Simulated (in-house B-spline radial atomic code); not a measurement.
Orbital energies and mean radii along the 74-electron series, configuration 1s2 2s2 2p6 3s2 3p6 3d10 4s2 4p6 4d10 4f14 5s2 5p6 5d3/2(4) 5d5/2(2). The effective charge is n√(-2ε), a non-relativistic measure. Computed with a B-spline radial code for spherical atoms: Dirac-Hartree-Fock, jj configuration that fills j = l - 1/2 first, finite nuclei.

For ions that NIST doesn't list, the configuration is carried over from the isoelectronic series.

```tsv
ion	Z	energy of 5p3/2 (Eh)	mean radius of 5p3/2 (bohr)	energy of 5p1/2 (Eh)	mean radius of 5p1/2 (bohr)	effective charge of 5p3/2
Mt35+	109	-51.137	0.53039	-59.024	0.4681	50.565
Ds36+	110	-53.373	0.52177	-61.773	0.4591	51.659
Rg37+	111	?	?	?	?	?
Cn38+	112	-57.98	0.50533	-67.499	0.44181	53.842
Fl40+	114	?	?	?	?	?
Mc41+	115	-65.227	0.4825	-76.682	0.41745	57.108
Lv42+	116	-67.733	0.47534	-79.91	0.4097	58.195
Ts43+	117	-70.284	0.46837	-83.227	0.40213	59.281
Og44+	118	-72.88	0.46161	-86.635	0.39472	60.366
```

**Question.** Fill in the row of Rg37+.

**Answer.** energy of 5p3/2 (Eh): -55.654; mean radius of 5p3/2 (bohr): 0.51342; energy of 5p1/2 (Eh): -64.598; mean radius of 5p1/2 (bohr): 0.45034; effective charge of 5p3/2: 52.751.

**Question.** Fill in the row of Fl40+.

**Answer.** energy of 5p3/2 (Eh): -62.766; mean radius of 5p3/2 (bohr): 0.48989; energy of 5p1/2 (Eh): -73.538; mean radius of 5p1/2 (bohr): 0.42537; effective charge of 5p3/2: 56.021.

**Question.** How does the screening of 5p3/2 change?

**Answer.** Z less the effective charge goes from 58.43 at Z = 109 to 57.63 at Z = 118.

Timing: 9 timed runs behind this took 0.74 to 1.3 s of wall time each (median 1.2 s), on one thread (processor not recorded).
